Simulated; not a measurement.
The gradient vanishes at this geometry of Cl3O2Re, reached from a start meant as ReO2Cl3 (point group C2v). On the way the two O atoms bonded to each other, so this is a side-on peroxo complex, not the dioxo one.

```xyz
6

Re    -0.0656    -0.0476     0.0000
O      1.7724     0.3896     0.0000
O      0.9200     1.5643     0.0000
Cl    -1.6988     1.5763     0.0000
Cl    -1.9000    -1.3789     0.0000
Cl     0.9718    -2.1039     0.0000
```
Charge 0, spin multiplicity 1.

Question: Minimum or saddle, according to PBE-D3(BJ)/def2-TZVP with def2 ECPs, restricted?

Answer: First-order saddle, 89i cm⁻¹. Harmonic wavenumbers (cm⁻¹): 89i, 127, 201, 205, 216, 278 (the lowest ones). The lowest imaginary mode moves mainly O2, O3, Cl5, Cl4, Cl6. Stepping along it and relaxing lowers the energy by 77.5 kJ/mol: the bonds are kept, in a shape that is five-coordinate with largest angles of 129° and 129°, with a peroxo O–O bond of 1.45 Å (that point against this one: Cl–Re 2.22/2.26 against 2.27/2.30 Å; sorted bond angles differing by up to 48°; Cl–Re–O–O torsions 34/109/154° against 0/180°), and the point group is then Cs (minimum). The finite-difference Hessian keeps the D3 coordination weights fixed. Another start of this set ends 371.5 kJ/mol lower than the final point (the dioxo isomer, with no O–O bond: distorted trigonal bipyramidal, trans Cl/Cl; C2v). Spin–orbit coupling is left out, which matters for heavy atoms.
